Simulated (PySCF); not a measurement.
4-butylpyridine (`c1cc(CCCC)ccn1`). Theory: PySCF, PBE0-D3(BJ)/def2-SVP geometry optimisation, gas phase.

```
atom  x, y, z in Å
C1    -3.5794    0.5146   -0.4226
C2    -2.5485   -0.0708    0.5287
C3    -1.1166    0.1071    0.0443
C4    -0.0757   -0.4819    0.9972
C5     1.3267   -0.2978    0.4942
C6     1.9334   -1.2386   -0.3433
C7     3.2172   -0.9952   -0.8277
N8     3.9195    0.0977   -0.5407
C9     3.3464    0.9955    0.2568
C10    2.0687    0.8485    0.7936
H11   -4.6044    0.3712   -0.0487
H12   -3.5185    0.0431   -1.4166
H13   -3.4245    1.5964   -0.5629
H14   -2.7487   -1.1465    0.6791
H15   -2.6544    0.3936    1.5251
H16   -0.9036    1.1806   -0.1035
H17   -0.9993   -0.3585   -0.9501
H18   -0.1787   -0.0078    1.9874
H19   -0.2787   -1.5563    1.1392
H20    1.4102   -2.1596   -0.6146
H21    3.7024   -1.7286   -1.4828
H22    3.9373    1.8897    0.4886
H23    1.6556    1.6227    1.4459
```

Q: Which two atoms are farthest apart?

A: H11···H22 and H11···H21, 8.692 Å down to 8.687 Å.

Q: Work out the bond lengths C1–C2, C1–H11, C2–H15, C3–H17, C4–H18, C4–H19, C9–C10, C9–H22 in Å.

A: For C1–C2 the difference vector is (1.0309, -0.5854, 0.9513) Å, of length 1.5200 Å. C1–C2 1.520; C1–H11 1.100; C2–H15 1.104; C3–H17 1.104; C4–H18 1.103; C4–H19 1.103; C9–C10 1.394; C9–H22 1.097 Å.

Q: Give the dihedral angles H11–C1–C2–H15, H12–C1–C2–H15, H15–C2–C3–H16, C4–C5–C10–C9, H16–C3–C4–C5, H16–C3–C4–H18.

A: H11–C1–C2–H15 -58° (synclinal); H12–C1–C2–H15 -178° (antiperiplanar); H15–C2–C3–H16 -65° (synclinal); C4–C5–C10–C9 -177° (antiperiplanar); H16–C3–C4–C5 -58° (synclinal); H16–C3–C4–H18 64° (synclinal). Dihedral signs follow IUPAC: positive where, seen along the central bond, the front bond turns clockwise onto the rear one.

Q: What is the repulsion energy of the bare nuclei, Σ ZA·ZB/RAB?

A: 488.73 Eh over 253 pairs, with full nuclear charges and distances in bohr; the largest single term is 16.71 Eh (C7 with N8, or a pair equal to it).

Q: What are the angles H12–C1–H13, C3–C2–H14, C2–C3–H16, C2–C3–C4, C4–C3–H16, C3–C4–H19, C7–C6–H20?

A: From the scalar product of the two bond vectors; for H12–C1–H13 it is -0.3612 Å² over 1.1018 × 1.1018 Å², cos θ = -0.2975. H12–C1–H13 107.3°; C3–C2–H14 109.1°; C2–C3–H16 109.7°; C2–C3–C4 113.4°; C4–C3–H16 109.1°; C3–C4–H19 109.3°; C7–C6–H20 120.1°.

Q: How far apart are these pairs, which share no bond: C1···C4, C4···N8, C5···C9, C7···H20, H14···H18, H17···H20?

A: C1···C4 3.910 Å (3 bonds apart); C4···N8 4.320 Å (4 bonds apart); C5···C9 2.410 Å (2 bonds apart); C7···H20 2.160 Å (2 bonds apart); H14···H18 3.101 Å (4 bonds apart); H17···H20 3.027 Å (5 bonds apart).

The point group is Cs within 0.08 Å; differences among equivalent distances and angles are scatter left by the optimiser. No PBE0-D3(BJ)/def2-SVP frequencies stand behind this structure, so it isn't proved a minimum. One conformer, not necessarily the lowest.

Timing: the PBE0-D3(BJ)/def2-SVP geometry optimisation behind this (23 atoms in its input) took 2.5 min of wall time on one thread (processor not recorded).
